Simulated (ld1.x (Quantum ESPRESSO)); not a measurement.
Building the PAW potential for plutonium (Pu) (PBEsol, scalar-relativistic).

- Element: plutonium (Pu)
- Generator: ld1.x (Quantum ESPRESSO) 7.5
- Type: PAW
- Functional: PBEsol
- Relativity: scalar-relativistic
- Frozen core: [Xe] 4f14 5d10
- Valence charge: 16
- Reference configuration: 5f6 6s2 6p6 6d0 7s1 7p1
- Partial waves: 6s (bound): rcut 1.80, rcutus 2.15 bohr; 7s (bound): rcut 1.80, rcutus 2.15 bohr; 6p (bound): rcut 2.55, rcutus 2.70 bohr; 7p (bound): rcut 2.55, rcutus 2.70 bohr; 6d (bound, empty): rcut 0.80, rcutus 0.95 bohr; 6d channel at 0.15 Ry: rcut 0.80, rcutus 0.95 bohr; 5f (bound): rcut 1.25, rcutus 1.45 bohr; 5f channel at 4.45 Ry: rcut 1.25, rcutus 1.45 bohr
- Local potential: all-electron potential smoothed inside 0.75 bohr (lloc = -1)
- Core correction: a·sin(br)/r model core, default radius (ld1.x builds one for every PAW set, though the input has nlcc=.false.)
- Augmentation charge: PSQ, radius 0.65 bohr

Q: Does this generation succeed?

A: No. ld1.x (Quantum ESPRESSO) 7.5 stopped with "find_q: too many iterations": no Bessel wave vectors were found for the pseudised augmentation function at its matching radius. The 6d radius of 0.95 bohr lies inside the outermost node of the all-electron wave at 1.03 bohr.

Timing: the run behind this lasted 0.34 s of wall time on one thread (processor not recorded).
